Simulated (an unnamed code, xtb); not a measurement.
## Ranking isomers of C2H13NSi3

3 gas-phase structures of C2H13NSi3, from a drawn sample of its isomers (lower ones may exist). Each was relaxed with GFN2-xTB; where two conformers were screened, the lower at r2SCAN-D4/def2-SVP is listed:

A. `C[SiH2]CN([SiH3])[SiH3]`, a singlet
B. `C[SiH](C)N([SiH3])[SiH3]`, a singlet
C. `C[SiH2]N([SiH3])[SiH2]C`, a singlet

Which do you expect lowest at r2SCAN-D4/def2-SVP, and how would the others follow?

Calculated order at r2SCAN-D4/def2-SVP: C (0.0), B (3.5), A (153.8) kJ/mol. Less than 1 kcal/mol parts C and B, so the order within that pair means little.

Energies above the lowest of each column, in kJ/mol; the last columns are at B3LYP/def2-SVP geometries and were run for some of them only (a dash: not run or not comparable):

| structure | GFN2-xTB | HF/STO-3G | r2SCAN-D4/def2-SVP | B3LYP/def2-SVP | CCSD(T)/def2-SVP + ΔMP2/def2-TZVPP |
| --- | --- | --- | --- | --- | --- |
| C | 0.9 | 0.0 | 0.0 | 0.0 | 0.0 |
| B | 0.0 | 4.2 | 3.5 | 7.0 | 4.5 |
| A | 62.2 | 123.7 | 153.8 | – | – |

Every level run on C puts it lowest or level with the lowest. Some further structures that were screened fall inside this span and aren't listed. Flexible structures stand in one conformer each, not always the lowest. B keeps a small imaginary mode. Frequencies (GFN2-xTB) were run for B, C alone. ΔMP2 is the change of the MP2 energy from the smaller to the larger basis.

Programs: unnamed code, xtb 6.7.1.

Wall-clock times with 19 atoms in the input: unnamed code (12 runs), 0.24 to 54 s each. They ran on 4 threads of Arm Neoverse V1. The hosts were shared, and the unnamed code was a development build.
